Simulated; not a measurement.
All-electron atom: the neodymium ion Nd+ in [Kr] 4d10 4f4 5s1 5p6 6s1 7s1 (not the ground configuration).

All-electron calculation, Dirac Kohn-Sham, LDA (Slater exchange, Perdew-Wang correlation), spin-unpolarised, spherical densities, finite nucleus; open shells fill j = l - 1/2 first; Fermi nuclear charge, rms radius 4.9123 fm. Program: a radial shooting solver on a logarithmic mesh with Libxc functionals.

Energy parts (eV):
| part | energy |
|---|---|
| total | -261788.44 |
| kinetic | 282214.47 |
| electron-nucleus | -638964.65 |
| Hartree | 100828.96 |
| exchange-correlation | -5867.21 |

Orbitals (lengths in bohr, moments of r in powers of bohr; r(max) is where P^2 peaks):
\begin{tabular}{lrrrrrr}
orbital & occ. & eigenvalue (eV) & <r^4> & <1/r> & r(max) & <r> \\ \hline
1s1/2 & 2 & -43329.52 & 1.531e-06 & 65.99 & 0.01511 & 0.02365 \\
2s1/2 & 2 & -7018.936 & 0.0002486 & 15.62 & 0.08573 & 0.1006 \\
2p1/2 & 2 & -6644.529 & 0.0001553 & 15.61 & 0.06509 & 0.08425 \\
2p3/2 & 4 & -6125.090 & 0.0001968 & 14.03 & 0.07054 & 0.09066 \\
3s1/2 & 2 & -1533.604 & 0.009977 & 5.656 & 0.2442 & 0.2663 \\
3p1/2 & 2 & -1373.248 & 0.009195 & 5.574 & 0.2310 & 0.2558 \\
3p3/2 & 4 & -1269.599 & 0.01099 & 5.177 & 0.2427 & 0.2683 \\
3d3/2 & 4 & -989.1149 & 0.008234 & 5.050 & 0.1940 & 0.2395 \\
3d5/2 & 6 & -966.6814 & 0.008704 & 4.950 & 0.1973 & 0.2434 \\
4s1/2 & 2 & -316.3607 & 0.2539 & 2.354 & 0.5657 & 0.6078 \\
4p1/2 & 2 & -255.8512 & 0.2951 & 2.249 & 0.5729 & 0.6241 \\
4p3/2 & 4 & -233.2562 & 0.3526 & 2.115 & 0.5983 & 0.6527 \\
4d3/2 & 4 & -133.5964 & 0.5350 & 1.895 & 0.6142 & 0.7019 \\
4d5/2 & 6 & -129.6074 & 0.5667 & 1.861 & 0.6226 & 0.7121 \\
5s1/2 & 1 & -54.6798 & 8.198 & 0.9186 & 1.311 & 1.451 \\
5p1/2 & 2 & -38.0254 & 13.34 & 0.8144 & 1.430 & 1.619 \\
5p3/2 & 4 & -34.7275 & 16.26 & 0.7686 & 1.500 & 1.702 \\
4f5/2 & 4 & -16.6217 & 5.204 & 1.296 & 0.6592 & 1.025 \\
4f7/2 & 0 & -16.1938 & 5.504 & 1.283 & 0.6645 & 1.038 \\
6s1/2 & 1 & -11.9025 & 298.1 & 0.3585 & 3.222 & 3.572 \\
6p1/2 & 0 & -8.3074 & 639.1 & 0.2975 & 3.801 & 4.291 \\
6p3/2 & 0 & -7.8498 & 762.3 & 0.2836 & 3.983 & 4.490 \\
7s1/2 & 1 & -4.4341 & 5518 & 0.1677 & 7.346 & 7.599 \\
\end{tabular}

The highest occupied level is 7s1/2 at -4.434 eV. The configuration is held as typed, so some empty levels lie below it. The electron density at the nucleus is 4.516e+05 e/bohr^3. The density falls to 0.001 e/bohr^3 at r = 4.40 bohr.

Timing: the calculation behind this needed 0.21 s (wall time) on one thread (processor not recorded).
